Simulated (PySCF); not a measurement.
29Si chemical shifts

[PySCF 2.14: PBE0/pcSseg-1 with gauge-including orbitals; geometry: GFN2-xTB; fast rotation and ring inversion assumed for equivalent nuclei; a single conformation; isolated molecule; relativity neglected]

Shieldings were converted by a linear fit to measured shifts: 29Si: δ = 279.94 − 0.822σ (rms 8.9 ppm, 72 shifts, 25.8 ppm with the 6 outliers that the fit left out vs TMS, solution or neat liquid). Occasional misses reach two or three times the rms, and more in compound classes unlike the fitted ones.

Q: Give the 29Si shifts of `COP(=O)(OC)O[SiH3]`, `O=C[C@H]1COCC[SiH2]1`, `S[SiH2][SiH2]Nc1ccccc1`, `CC(=O)O[Si]1(C#N)[SiH2]C[SiH2]1`.

A: 
```json
{"compound": "COP(=O)(OC)O[SiH3]", "environment": "silicon bonded to O, 3 H", "δ (ppm)": "-35.5"}
{"compound": "O=C[C@H]1COCC[SiH2]1", "environment": "silicon bonded to 2 C, 2 H, in a 6-membered ring", "δ (ppm)": "-41.6"}
{"compound": "[SH:1][SiH2:2][SiH2:3][NH:4][c:5]1[cH:6][cH:7][cH:8][cH:9][cH:10]1", "environment": "Si2: silicon bonded to S, Si, 2 H", "δ (ppm)": "-60.1"}
{"compound": "[SH:1][SiH2:2][SiH2:3][NH:4][c:5]1[cH:6][cH:7][cH:8][cH:9][cH:10]1", "environment": "Si3: silicon bonded to N, Si, 2 H", "δ (ppm)": "-60.6"}
{"compound": "[CH3:1][C:2](=[O:3])[O:4][Si:5]1([C:6]#[N:7])[SiH2:8][CH2:9][SiH2:10]1", "environment": "Si5: silicon bonded to C, O, 2 Si, in a 4-membered ring", "δ (ppm)": "0.1"}
{"compound": "[CH3:1][C:2](=[O:3])[O:4][Si:5]1([C:6]#[N:7])[SiH2:8][CH2:9][SiH2:10]1", "environment": "Si8/10: silicon bonded to C, Si, 2 H, in a 4-membered ring (×2)", "δ (ppm)": "-36.3"}
```

Q: Order these by 29Si shift, lowest first.
A. CC(F)(F)[SiH2]S
B. C=CCCC(=O)O[SiH3]
C. FP([SiH3])[SiH3]

A: C (-68.5 ppm, silicon bonded to P, 3 H), B (-42.5 ppm, silicon bonded to O, 3 H), A (-34.1 ppm, silicon bonded to C, S, 2 H).

Time and hardware: 7 timed runs behind this (PBE0/pcSseg-1 NMR shielding; inputs of 10 to 21 atoms) needed 13 s to 2.2 min of wall time each (median 41 s), on one thread of various Arm Neoverse and Intel Xeon processors. The hosts were shared, so the times are rough.
